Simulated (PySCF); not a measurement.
C2H6S, charge +1, doublet, geometry from GFN2-xTB (a state made from the parent by changing its charge; the spin is typed, not shown lowest); M062X/def2-SVP, C-PCM(water) run with PySCF.

PySCF was given this input:
```python
from pyscf import gto, scf, dft, solvent

mol = gto.M(
    atom='''
C    -1.44209683    0.84032721   -0.04070769
C    -0.62442104   -0.39934095   -0.26210605
S     1.12052965   -0.31877885    0.13867619
H    -2.47537234    0.64831189   -0.32425934
H    -1.08241087    1.67905353   -0.63779133
H    -1.43522247    1.15312254    1.00402028
H    -1.02072917   -1.25515785    0.30625628
H    -0.67367029   -0.73780235   -1.30878501
H     1.15803803    0.96701621    0.55862258
''',
    basis='def2-svp',
    charge=1,
    spin=1,
    verbose=4,
)

mf = dft.UKS(mol)
mf.xc = 'm062x'
mf = mf.PCM()
mf.with_solvent.method = 'C-PCM'
mf.with_solvent.eps = 78.3553
mf.kernel()
```

It wrote (shortened):

```
PySCF version 2.14.0

[INPUT] verbose = 4
[INPUT] num. atoms = 9
[INPUT] num. electrons = 33
[INPUT] charge = 1
[INPUT] spin (= nelec alpha-beta = 2S) = 1
[INPUT] symmetry False subgroup None
[INPUT] Mole.unit = angstrom
[INPUT] Symbol           X                Y                Z      unit          X                Y                Z       unit  Magmom
[INPUT]  1 C     -1.442096830000   0.840327210000  -0.040707690000 AA   -2.725168053803   1.587988281920  -0.076926385264 Bohr   0.0
[INPUT]  2 C     -0.624421040000  -0.399340950000  -0.262106050000 AA   -1.179984752016  -0.754645025824  -0.495308650092 Bohr   0.0
[INPUT]  3 S      1.120529650000  -0.318778850000   0.138676190000 AA    2.117494152955  -0.602404720804   0.262060019098 Bohr   0.0
[INPUT]  4 H     -2.475372340000   0.648311890000  -0.324259340000 AA   -4.677775778924   1.225131915399  -0.612761345932 Bohr   0.0
[INPUT]  5 H     -1.082410870000   1.679053530000  -0.637791330000 AA   -2.045460098552   3.172951320184  -1.205250938322 Bohr   0.0
[INPUT]  6 H     -1.435222470000   1.153122540000   1.004020280000 AA   -2.712177396122   2.179085788663   1.897323352709 Bohr   0.0
[INPUT]  7 H     -1.020729170000  -1.255157850000   0.306256280000 AA   -1.928898578655  -2.371904579598   0.578740493128 Bohr   0.0
[INPUT]  8 H     -0.673670290000  -0.737802350000  -1.308785010000 AA   -1.273052346356  -1.394244375560  -2.473245224836 Bohr   0.0
[INPUT]  9 H      1.158038030000   0.967016210000   0.558622580000 AA    2.188374718531   1.827395794915   1.055643683198 Bohr   0.0

nuclear repulsion = 107.970493228564
number of shells = 38
number of NR pGTOs = 126
number of NR cGTOs = 76
basis = def2-svp
ecp = {}

******** <class 'pyscf.solvent._attach_solvent.PCMUKS'> ********
method = PCMUKS
initial guess = minao
damping factor = 0
level_shift factor = 0
DIIS = <class 'pyscf.scf.diis.CDIIS'>
diis_start_cycle = 1
diis_space = 8
diis_damp = 0
SCF conv_tol = 1e-09
SCF conv_tol_grad = None
SCF max_cycles = 50
direct_scf = True
direct_scf_tol = 1e-13
number electrons alpha = 17  beta = 16
XC library pyscf.dft.libxc version 7.1.2
    S. Lehtola, C. Steigemann, M. J. T. Oliveira, and M. A. L. Marques,  SoftwareX 7, 1–5 (2018)
XC functionals = m062x
    Y. Zhao and D. G. Truhlar,  Theor. Chem. Acc. 120, 215 (2008)
    Y. Zhao and D. G. Truhlar,  Theor. Chem. Acc. 120, 215 (2008)
radial grids:
    Treutler-Ahlrichs [JCP 102, 346 (1995); DOI:10.1063/1.469408] (M4) radial grids

becke partition: Becke, JCP 88, 2547 (1988); DOI:10.1063/1.454033
pruning grids: <function nwchem_prune>
grids dens level: 3
symmetrized grids: False
atomic radii adjust function: <function treutler_atomic_radii_adjust>
small_rho_cutoff = 0
******** <class 'pyscf.solvent.pcm.PCM'> (In testing) ********

WARN: PCM is an experimental feature. It is still in testing.
Features and APIs may be changed in the future.

lebedev_order = 29 (302 grids per sphere)
eps = 78.3553
frozen = False
Set gradient conv threshold to 3.16228e-05
tot grids = 105968
PCM E_diel = -0.000337816035197054
Solvent Energy = -0.000337816035197054
init E= -477.93586615491

PCM E_diel = -0.106643384945976
Solvent Energy = -0.106643384945976
cycle= 1 E= -477.489929795975  delta_E= 0.446  |g|= 0.204  |ddm|= 1.97
PCM E_diel = -0.102115717408824
Solvent Energy = -0.102115717408824
cycle= 2 E= -477.513309338542  delta_E= -0.0234  |g|= 0.117  |ddm|= 0.442
PCM E_diel = -0.103498559864924
Solvent Energy = -0.103498559864924
cycle= 3 E= -477.52096794292  delta_E= -0.00766  |g|= 0.0258  |ddm|= 0.143
PCM E_diel = -0.103613333274314
Solvent Energy = -0.103613333274314
cycle= 4 E= -477.521649259143  delta_E= -0.000681  |g|= 0.0119  |ddm|= 0.0404
PCM E_diel = -0.103677072675433
Solvent Energy = -0.103677072675433
cycle= 5 E= -477.521823782919  delta_E= -0.000175  |g|= 0.00408  |ddm|= 0.0205
PCM E_diel = -0.103747297763067
Solvent Energy = -0.103747297763067
cycle= 6 E= -477.521885341387  delta_E= -6.16e-05  |g|= 0.00228  |ddm|= 0.0143
PCM E_diel = -0.103792877852774
Solvent Energy = -0.103792877852774
cycle= 7 E= -477.521894169721  delta_E= -8.83e-06  |g|= 0.000649  |ddm|= 0.00601
PCM E_diel = -0.103799375101707
Solvent Energy = -0.103799375101707
cycle= 8 E= -477.521894742599  delta_E= -5.73e-07  |g|= 0.000132  |ddm|= 0.00161
PCM E_diel = -0.103800597820647
Solvent Energy = -0.103800597820647
cycle= 9 E= -477.521894762625  delta_E= -2e-08  |g|= 3.24e-05  |ddm|= 0.000297
PCM E_diel = -0.103800767071246
Solvent Energy = -0.103800767071246
cycle= 10 E= -477.521894764017  delta_E= -1.39e-09  |g|= 1.01e-05  |ddm|= 6.85e-05
PCM E_diel = -0.103800741540439
Solvent Energy = -0.103800741540439
cycle= 11 E= -477.521894764157  delta_E= -1.4e-10  |g|= 2.85e-06  |ddm|= 2.19e-05
PCM E_diel = -0.103800738447265
Solvent Energy = -0.103800738447265
Extra cycle  E= -477.52189476417  delta_E= -1.34e-11  |g|= 1.37e-06  |ddm|= 5.26e-06
converged SCF energy = -477.52189476417  <S^2> = 0.75356976  2S+1 = 2.0035666
```
